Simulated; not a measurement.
# Worked example: CH6OSi + C2H9FSi2 → CH8OSi2 + C2H7FSi

Species: CH6OSi `CO[SiH3]`, singlet; C2H9FSi2 `CC[SiH](F)[SiH3]`, singlet; CH8OSi2 `CO[SiH2][SiH3]`, singlet; C2H7FSi `CC[SiH2]F`, singlet. The partners trade H for SiH3; both sit on Si, so the bond types are kept.

Shapes, held fixed at every level: PBE0-D4/def2-TZVP. Flexible molecules stand in one conformer, not always the lowest. Programs: an electronic-structure code. The zero-point and thermal change to 298 K, harmonic and unscaled (PBE0-D4/def2-TZVP), is 0.0 kJ/mol.

At CCSD(T)/CBS estimate; 1 Eh = 2625.50 kJ/mol:

```
 species  energy (Eh)
  CH6OSi  -405.930014
C2H9FSi2  -759.537322
 CH8OSi2  -696.208639
 C2H7FSi  -469.260029
```

Work out ΔH(298 K) of the reaction at this level.


1. Products less reactants: (-696.208639) + (-469.260029) − [(-405.930014) + (-759.537322)] = -0.001332 Eh = -3.5 kJ/mol.
2. With the thermal change: -3.5 + (0.0) = -3.5 kJ/mol.

Other levels give -4.0 (B2PLYP/def2-TZVPP) to -2.9 kJ/mol (SPW92/def2-TZVPP). No measured value is set beside it here. The CBS estimate extrapolates MP2 from def2-TZVPP and def2-QZVPP and adds CCSD(T) − MP2 in the triple-zeta set, cores frozen. That is about zero within the method's error.

Time and hardware: 28 of the runs behind this (inputs of 9 to 14 atoms) needed 1.2 s to 8 min of wall time each (median 7.8 s), on 2 to 4 threads of AMD EPYC 7R13 or Intel Xeon Platinum 8175M (where recorded), plus one NVIDIA H100 GPU for 2 of the runs. Some hosts and some GPUs were shared, so the times are rough. The program was a development build.
